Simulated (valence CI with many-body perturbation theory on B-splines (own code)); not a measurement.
**Forbidden lines of Th⁸⁺**

Level of theory: configuration interaction combined with many-body perturbation theory (CI+MBPT): four valence electrons over a frozen Dirac-Fock core [Xe] 4f14 5d10, radial functions for each j: 8 s, 8 p, 9 d, 9 f, 6 g, 3 h, 2 i, with the one-electron correlation potential Σ1, the two-electron term Σ2, the three-electron term Σ3, Breit, model QED; selected CI, second order for the rest, scaled by the run's own slope (own B-spline code, finite nucleus).

No measured spectrum was set against this ion. As an estimate, levels hold to about 250 cm⁻¹ or 0.2 % of their energy and the worst to 1 %, as in measured heavy ions of charge 2 to 7; those with d or f electrons hold less well. Core correlation moves these levels by up to 16000 cm⁻¹, and in measured spectra 5 to 20 % of such shifts remained as error; rates that hang on mixing are uncertain with them.

Lines 51 to 88 of 88 in falling wavelength, among levels below 411820 cm⁻¹, chosen from the decays that carry over 1 % of a level's rate. Wavelengths and rates use the calculated energies, so an error of 500 cm⁻¹ moves a line at 900.8 Å by 0.45 % and its rate by three times that or more. Electric multipoles are in the length gauge, E1 and E2 with the static RPA response of the core. Weak lines are less certain than strong ones. Lines between different terms over intervals too small for the method are left out, as are lines whose strength nearly cancels.

Levels are named by their leading jj configuration (3d3/2^4 stands for four electrons in 3d with j = 3/2), which in mixed levels can hold well under half, so a name can repeat and another be missing.

```
λ vac (Å)                   Upper                   Lower  Type   A (s⁻¹)  Branch %
    900.8      (5f7/2^2 6s^2) J=6  (5f5/2 6s^2 6p3/2) J=4    E2  1.81e+03      21.8
    899.8  (5f7/2 6s^2 6p1/2) J=3  (6s^2 6p1/2 6p3/2) J=1    E2  1.83e+03      87.6
    897.5  (5f5/2 5f7/2 6s^2) J=5  (5f5/2 6s^2 6p3/2) J=3    E2  1.09e+03       4.3
    894.5      (5f7/2^2 6s^2) J=4  (5f7/2 6s^2 6p3/2) J=3    E2  2.13e+03       1.5
    894.2  (5f5/2 6s^2 6p1/2) J=2  (6s^2 6p1/2 6p3/2) J=1    E2  7.15e+02       2.7
    894.2  (5f5/2 6s^2 6p1/2) J=2  (6s^2 6p1/2 6p3/2) J=1    M1  2.61e+02       1.0
    889.1  (5f5/2 5f7/2 6s^2) J=6  (5f7/2 6s^2 6p3/2) J=4    E2  3.55e+03      21.2
    887.4  (5f7/2 6s^2 6p3/2) J=4      (6s^2 6p3/2^2) J=2    E2  1.80e+03      11.2
    835.6  (5f7/2 6s^2 6p3/2) J=2      (6s^2 6p3/2^2) J=2    E2  5.06e+02       1.5
    624.9      (6s^2 6p3/2^2) J=2      (6s^2 6p1/2^2) J=0    E2  7.34e+02       6.5
    570.6  (5f5/2 6s^2 6p3/2) J=3  (6s^2 6p1/2 6p3/2) J=2    E2  9.27e+03      35.5
    569.9      (5f5/2^2 6s^2) J=4  (5f7/2 6s^2 6p1/2) J=4    E2  5.39e+02       1.1
    564.2      (5f5/2^2 6s^2) J=4  (5f5/2 6s^2 6p1/2) J=2    E2  1.12e+04      22.2
    562.0      (5f5/2^2 6s^2) J=4  (5f7/2 6s^2 6p1/2) J=3    E2  8.42e+02       1.7
    556.0  (5f5/2 6s^2 6p3/2) J=4  (6s^2 6p1/2 6p3/2) J=2    E2  7.84e+03      57.9
    556.0  (5f5/2 5f7/2 6s^2) J=5  (5f7/2 6s^2 6p1/2) J=4    E2  1.35e+04      53.7
    549.4  (5f5/2 6s^2 6p3/2) J=3  (6s^2 6p1/2 6p3/2) J=1    E2  6.28e+03      24.0
    548.5  (5f5/2 5f7/2 6s^2) J=5  (5f7/2 6s^2 6p1/2) J=3    E2  5.88e+03      23.3
    547.6      (5f5/2^2 6s^2) J=2  (5f5/2 6s^2 6p1/2) J=2    E2  2.44e+04       1.9
    547.5  (5f5/2 6s^2 6p3/2) J=2  (6s^2 6p1/2 6p3/2) J=2    E2  6.54e+03      22.7
    543.3      (5f7/2^2 6s^2) J=6  (5f7/2 6s^2 6p1/2) J=4    E2  4.77e+03      57.4
    542.0  (5f5/2 5f7/2 6s^2) J=4  (5f7/2 6s^2 6p1/2) J=4    E2  8.46e+03       2.3
    540.2  (5f7/2 6s^2 6p3/2) J=3  (6s^2 6p1/2 6p3/2) J=2    E2  1.24e+03       1.8
    538.3  (5f5/2 6s^2 6p1/2) J=2      (6s^2 6p1/2^2) J=0    E2  2.45e+04      94.0
    536.3  (5f5/2 5f7/2 6s^2) J=3  (5f7/2 6s^2 6p1/2) J=3    E2  1.54e+04       2.5
    535.7  (5f5/2 6s^2 6p3/2) J=1  (6s^2 6p1/2 6p3/2) J=2    E2  2.12e+03       7.7
    534.9  (5f5/2 5f7/2 6s^2) J=4  (5f7/2 6s^2 6p1/2) J=3    E2  1.00e+04       2.7
    532.7      (5f5/2^2 6s^2) J=4  (5f5/2 6s^2 6p1/2) J=3    E2  2.51e+04      50.0
    527.9  (5f5/2 6s^2 6p3/2) J=2  (6s^2 6p1/2 6p3/2) J=1    E2  1.23e+04      42.7
    520.9  (5f7/2 6s^2 6p3/2) J=4  (6s^2 6p1/2 6p3/2) J=2    E2  8.21e+03      50.8
    516.9  (5f5/2 6s^2 6p3/2) J=1  (6s^2 6p1/2 6p3/2) J=1    E2  1.92e+04      70.0
    506.0  (5f5/2 5f7/2 6s^2) J=6  (5f7/2 6s^2 6p1/2) J=4    E2  1.31e+04      78.3
    505.4      (5f5/2^2 6s^2) J=0  (5f5/2 6s^2 6p1/2) J=2    E2  4.30e+04       3.7
    502.6  (5f7/2 6s^2 6p3/2) J=2  (6s^2 6p1/2 6p3/2) J=2    E2  5.98e+02       1.8
    499.1  (5f5/2 5f7/2 6s^2) J=1  (5f7/2 6s^2 6p1/2) J=3    E2  2.84e+04       1.6
    492.6      (5f5/2^2 6s^2) J=4      (6s^2 6p3/2^2) J=2    E2  5.61e+02       1.1
    379.7  (5f5/2 6s^2 6p3/2) J=2      (6s^2 6p1/2^2) J=0    E2  9.54e+02       3.3
    357.5  (5f7/2 6s^2 6p3/2) J=2      (6s^2 6p1/2^2) J=0    E2  6.87e+02       2.0
```

The run behind this took 7.9 min of wall time on one thread of Intel Xeon at 2.3 GHz. The host was shared, so the time is rough.
